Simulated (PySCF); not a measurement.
Isomers of C3H8OSi, mass 88.034 u with the commonest isotopes. Theory: CAM-B3LYP/def2-SVPD in PySCF (dipole) on a GFN2-xTB geometry, gas phase. One conformer each, none proved a minimum here; rigid rotors.

**Question.** Order these by dipole moment, smallest first.
A. `[CH3:1][CH2:2][C:3](=[O:4])[SiH3:5]` with C1–C2–C3–O4 -127°
B. `[CH2:1]=[CH:2][CH2:3][SiH2:4][OH:5]` with C1–C2–C3–Si4 -97°, C2–C3–Si4–O5 59°, C3–Si4–O5–H -34°
C. `[CH2:1]=[C:2]([CH3:3])[O:4][SiH3:5]` with C1–C2–O4–Si5 1°
D. `[CH2:1]=[C:2]([CH3:3])[SiH2:4][OH:5]` with C1–C2–Si4–O5 -4°, C2–Si4–O5–H -52°

**Answer.** C (0.19 D), B (1.48 D), D (1.61 D), A (2.85 D).

**Question.** Order these by rotational constant C, smallest first.
A. `[CH2:1]=[CH:2][CH2:3][SiH2:4][OH:5]` with C1–C2–C3–Si4 -97°, C2–C3–Si4–O5 59°, C3–Si4–O5–H -34°
B. `[CH2:1]=[C:2]([CH3:3])[O:4][SiH3:5]` with C1–C2–O4–Si5 1°
C. `[CH2:1]=[C:2]([CH3:3])[SiH2:4][OH:5]` with C1–C2–Si4–O5 -4°, C2–Si4–O5–H -52°
D. `[OH:1][SiH:2]1[CH2:3][CH2:4][CH2:5]1` with H–O1–Si2–C3 46°, O1–Si2–C3–C4 -126°, Si2–C3–C4–C5 11°, C3–C4–C5–Si2 -11°, O1–Si2–C5–C4 126°

**Answer.** B (1953 MHz), C (1998 MHz), A (2044 MHz), D (2570 MHz).

**Question.** Order these by out-of-plane moment Σ m c² = (Ia + Ib − Ic)/2, largest first.
A. `[OH:1][SiH:2]1[CH2:3][CH2:4][CH2:5]1` with H–O1–Si2–C3 46°, O1–Si2–C3–C4 -126°, Si2–C3–C4–C5 11°, C3–C4–C5–Si2 -11°, O1–Si2–C5–C4 126°
B. `[CH2:1]=[CH:2][CH2:3][SiH2:4][OH:5]` with C1–C2–C3–Si4 -97°, C2–C3–Si4–O5 59°, C3–Si4–O5–H -34°
C. `[CH3:1][CH2:2][C:3](=[O:4])[SiH3:5]` with C1–C2–C3–O4 -127°
D. `[CH2:1]=[C:2]([CH3:3])[SiH2:4][OH:5]` with C1–C2–Si4–O5 -4°, C2–Si4–O5–H -52°
E. `[CH2:1]=[C:2]([CH3:3])[O:4][SiH3:5]` with C1–C2–O4–Si5 1°

**Answer.** A (18.01 u·Å²), B (12.83 u·Å²), C (12.47 u·Å²), D (5.03 u·Å²), E (4.43 u·Å²).

```json
{"SMILES": "C=CC[SiH2]O", "point group": "C1", "Ia (u·Å²)": "73.74", "Ib (u·Å²)": "199.22", "Ic (u·Å²)": "247.29", "κ": "-0.79", "μa (D)": "1.37", "μb (D)": "0.54", "μc (D)": "0.18"}
{"SMILES": "CCC(=O)[SiH3]", "point group": "C1", "Ia (u·Å²)": "104.05", "Ib (u·Å²)": "165.24", "Ic (u·Å²)": "244.34", "κ": "-0.29", "μa (D)": "1.04", "μb (D)": "2.57", "μc (D)": "0.68"}
{"SMILES": "C=C(C)[SiH2]O", "point group": "–", "Ia (u·Å²)": "71.48", "Ib (u·Å²)": "191.51", "Ic (u·Å²)": "252.92", "κ": "-0.75", "μa (D)": "1.16", "μb (D)": "0.48", "μc (D)": "1.00"}
{"SMILES": "O[SiH]1CCC1", "point group": "Cs", "Ia (u·Å²)": "64.85", "Ib (u·Å²)": "167.83", "Ic (u·Å²)": "196.65", "κ": "-0.83", "μa (D)": "0.81", "μb (D)": "0.01", "μc (D)": "1.17"}
{"SMILES": "C=C(C)O[SiH3]", "point group": "Cs", "Ia (u·Å²)": "57.69", "Ib (u·Å²)": "209.89", "Ic (u·Å²)": "258.73", "κ": "-0.87", "μa (D)": "0.15", "μb (D)": "0.12", "μc (D)": "0.01"}
```

Cost: 5 timed runs behind this (TDDFT CAM-B3LYP/def2-SVPD; inputs of 13 atoms) took 27 to 76 s of wall time each (median 63 s), on one thread of Arm Neoverse V2 or Intel Xeon at 2.5 GHz. The hosts were shared with other jobs, which can slow a run.
